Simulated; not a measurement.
Am I, 95 electrons, occupied as [Hg] 5f7 6p5 7s2 7p1 (not the ground configuration).

Calculated with a radial shooting solver on a logarithmic mesh with Libxc functionals: non-relativistic Kohn-Sham, TPSS, spin-polarised, spherical densities, point nucleus; open shells are filled with parallel spins first (spin-orbit coupling, left out, can overturn this in heavy ions); meta-GGA in the generalised Kohn-Sham scheme; relativity is left out, which matters for an element this heavy.

Energy parts (Ry):
| part | energy |
|---|---|
| total | -55397.9201 |
| kinetic | 55387.1869 |
| electron-nucleus | -131406.6628 |
| Hartree | 21538.3931 |
| exchange-correlation | -916.8373 |

Orbitals (lengths in bohr, moments of r in powers of bohr; r(max) is where P^2 peaks):
[
 {"orbital": "1s up", "occ.": "1", "eigenvalue (Ry)": "-7896.693", "r(max)": "0.01057", "<r^4>": "2.877e-07"},
 {"orbital": "1s down", "occ.": "1", "eigenvalue (Ry)": "-7896.691", "r(max)": "0.01057", "<r^4>": "2.877e-07"},
 {"orbital": "2s up", "occ.": "1", "eigenvalue (Ry)": "-1378.386", "r(max)": "0.05711", "<r^4>": "0.00004480"},
 {"orbital": "2s down", "occ.": "1", "eigenvalue (Ry)": "-1378.383", "r(max)": "0.05711", "<r^4>": "0.00004480"},
 {"orbital": "2p up", "occ.": "3", "eigenvalue (Ry)": "-1334.734", "r(max)": "0.04419", "<r^4>": "0.00002773"},
 {"orbital": "2p down", "occ.": "3", "eigenvalue (Ry)": "-1334.730", "r(max)": "0.04419", "<r^4>": "0.00002773"},
 {"orbital": "3s up", "occ.": "1", "eigenvalue (Ry)": "-351.1164", "r(max)": "0.1540", "<r^4>": "0.001426"},
 {"orbital": "3s down", "occ.": "1", "eigenvalue (Ry)": "-351.0380", "r(max)": "0.1540", "<r^4>": "0.001426"},
 {"orbital": "3p up", "occ.": "3", "eigenvalue (Ry)": "-329.6712", "r(max)": "0.1442", "<r^4>": "0.001234"},
 {"orbital": "3p down", "occ.": "3", "eigenvalue (Ry)": "-329.5992", "r(max)": "0.1442", "<r^4>": "0.001234"},
 {"orbital": "3d up", "occ.": "5", "eigenvalue (Ry)": "-289.7470", "r(max)": "0.1123", "<r^4>": "0.0007827"},
 {"orbital": "3d down", "occ.": "5", "eigenvalue (Ry)": "-289.6939", "r(max)": "0.1123", "<r^4>": "0.0007825"},
 {"orbital": "4s up", "occ.": "1", "eigenvalue (Ry)": "-90.20041", "r(max)": "0.3344", "<r^4>": "0.02690"},
 {"orbital": "4s down", "occ.": "1", "eigenvalue (Ry)": "-90.17957", "r(max)": "0.3345", "<r^4>": "0.02688"},
 {"orbital": "4p up", "occ.": "3", "eigenvalue (Ry)": "-80.17883", "r(max)": "0.3308", "<r^4>": "0.02751"},
 {"orbital": "4p down", "occ.": "3", "eigenvalue (Ry)": "-80.15320", "r(max)": "0.3309", "<r^4>": "0.02748"},
 {"orbital": "4d up", "occ.": "5", "eigenvalue (Ry)": "-61.51774", "r(max)": "0.3179", "<r^4>": "0.02816"},
 {"orbital": "4d down", "occ.": "5", "eigenvalue (Ry)": "-61.48012", "r(max)": "0.3180", "<r^4>": "0.02811"},
 {"orbital": "4f up", "occ.": "7", "eigenvalue (Ry)": "-35.62624", "r(max)": "0.2682", "<r^4>": "0.02753"},
 {"orbital": "4f down", "occ.": "7", "eigenvalue (Ry)": "-35.55887", "r(max)": "0.2684", "<r^4>": "0.02742"},
 {"orbital": "5s up", "occ.": "1", "eigenvalue (Ry)": "-19.92212", "r(max)": "0.6836", "<r^4>": "0.4651"},
 {"orbital": "5s down", "occ.": "1", "eigenvalue (Ry)": "-19.65691", "r(max)": "0.6820", "<r^4>": "0.4596"},
 {"orbital": "5p up", "occ.": "3", "eigenvalue (Ry)": "-15.98208", "r(max)": "0.7030", "<r^4>": "0.5594"},
 {"orbital": "5p down", "occ.": "3", "eigenvalue (Ry)": "-15.69389", "r(max)": "0.7007", "<r^4>": "0.5521"},
 {"orbital": "5d up", "occ.": "5", "eigenvalue (Ry)": "-9.06973", "r(max)": "0.7506", "<r^4>": "0.9004"},
 {"orbital": "5d down", "occ.": "5", "eigenvalue (Ry)": "-8.73507", "r(max)": "0.7467", "<r^4>": "0.8904"},
 {"orbital": "5f up", "occ.": "7", "eigenvalue (Ry)": "-1.19818", "r(max)": "0.9086", "<r^4>": "5.353"},
 {"orbital": "5f down", "occ.": "0", "eigenvalue (Ry)": "-0.83334", "r(max)": "0.9058", "<r^4>": "6.770"},
 {"orbital": "6s up", "occ.": "1", "eigenvalue (Ry)": "-3.11940", "r(max)": "1.465", "<r^4>": "11.69"},
 {"orbital": "6s down", "occ.": "1", "eigenvalue (Ry)": "-2.82996", "r(max)": "1.481", "<r^4>": "12.83"},
 {"orbital": "6p up", "occ.": "3", "eigenvalue (Ry)": "-2.00892", "r(max)": "1.598", "<r^4>": "19.07"},
 {"orbital": "6p down", "occ.": "2", "eigenvalue (Ry)": "-1.76455", "r(max)": "1.624", "<r^4>": "21.84"},
 {"orbital": "6d up", "occ.": "0", "eigenvalue (Ry)": "-0.45090", "r(max)": "2.086", "<r^4>": "123.0"},
 {"orbital": "6d down", "occ.": "0", "eigenvalue (Ry)": "-0.32344", "r(max)": "2.192", "<r^4>": "179.6"},
 {"orbital": "7s up", "occ.": "1", "eigenvalue (Ry)": "-0.36896", "r(max)": "3.824", "<r^4>": "623.0"},
 {"orbital": "7s down", "occ.": "1", "eigenvalue (Ry)": "-0.30468", "r(max)": "3.913", "<r^4>": "746.2"},
 {"orbital": "7p up", "occ.": "1", "eigenvalue (Ry)": "-0.18611", "r(max)": "4.526", "<r^4>": "1421"},
 {"orbital": "7p down", "occ.": "0", "eigenvalue (Ry)": "-0.13608", "r(max)": "4.817", "<r^4>": "1931"}
]

The highest occupied level is 7p up at -2.532 eV. The configuration is held as typed, so some empty levels lie below it. Summed over all electrons, <r^2> = 126.5 bohr^2, which gives a Langevin (diamagnetic) susceptibility term of -100 x 10^-6 cm^3/mol.

Run on one thread of a shared host, so times are rough (Arm Neoverse N1): 0.39 s of CPU time, 0.39 s wall, 11 iterations on 2728 mesh points.
